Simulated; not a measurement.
Values are calculated unless marked as measured or tabulated.
Correlation energies from several functionals, in hartree. Species: Tc [Kr] 4d5 5s2; H 1s1; No+ [Rn] 5f14 7s1; Tb4+ [Xe] 4f7. Code: a radial shooting solver on a logarithmic mesh with Libxc functionals. Model: non-relativistic Kohn-Sham, PBE, spin-polarised, spherical densities, point nucleus. Every spin shell is full or empty, so the densities are truly spherical. Functionals are evaluated on that one density, not self-consistently.

[
 {"functional": "PW92", "Tc": "-3.9374", "H": "-0.021956", "No+": "-10.936", "Tb4+": "-6.2281"},
 {"functional": "VWN5", "Tc": "-3.9554", "H": "-0.021915", "No+": "-10.978", "Tb4+": "-6.2547"},
 {"functional": "Wigner", "Tc": "-2.1822", "H": "0", "No+": "-5.4703", "Tb4+": "-3.2331"},
 {"functional": "Chachiyo", "Tc": "-3.8782", "H": "-0.021983", "No+": "-10.826", "Tb4+": "-6.1462"},
 {"functional": "PBEsol", "Tc": "-2.4443", "H": "-0.0076592", "No+": "-7.3349", "Tb4+": "-3.9917"},
 {"functional": "LYP", "Tc": "-2.0792", "H": "0", "No+": "-5.6243", "Tb4+": "-3.2438"},
 {"functional": "P86", "Tc": "-2.4447", "H": "-0.0023858", "No+": "-7.3738", "Tb4+": "-4.0029"},
 {"functional": "PW91", "Tc": "-2.3253", "H": "-0.0063223", "No+": "-7.0492", "Tb4+": "-3.8258"},
 {"functional": "AM05", "Tc": "-3.6544", "H": "-0.019181", "No+": "-10.361", "Tb4+": "-5.8395"},
 {"functional": "OP (B88)", "Tc": "-2.0034", "H": "0", "No+": "-5.5457", "Tb4+": "-3.1736"},
 {"functional": "TPSS", "Tc": "-2.1482", "H": "0", "No+": "-6.5871", "Tb4+": "-3.5471"},
 {"functional": "revTPSS", "Tc": "-2.1790", "H": "0", "No+": "-6.6330", "Tb4+": "-3.5800"},
 {"functional": "SCAN", "Tc": "-2.1605", "H": "0", "No+": "-6.6614", "Tb4+": "-3.5685"},
 {"functional": "B95", "Tc": "-2.5959", "H": "0", "No+": "-8.2478", "Tb4+": "-4.4081"},
 {"functional": "Tao-Mo", "Tc": "-2.0637", "H": "0", "No+": "-6.4748", "Tb4+": "-3.4516"}
]

Cost: 4 timed runs behind this needed 0.07 to 0.4 s of wall time each, on one thread (processor not recorded).
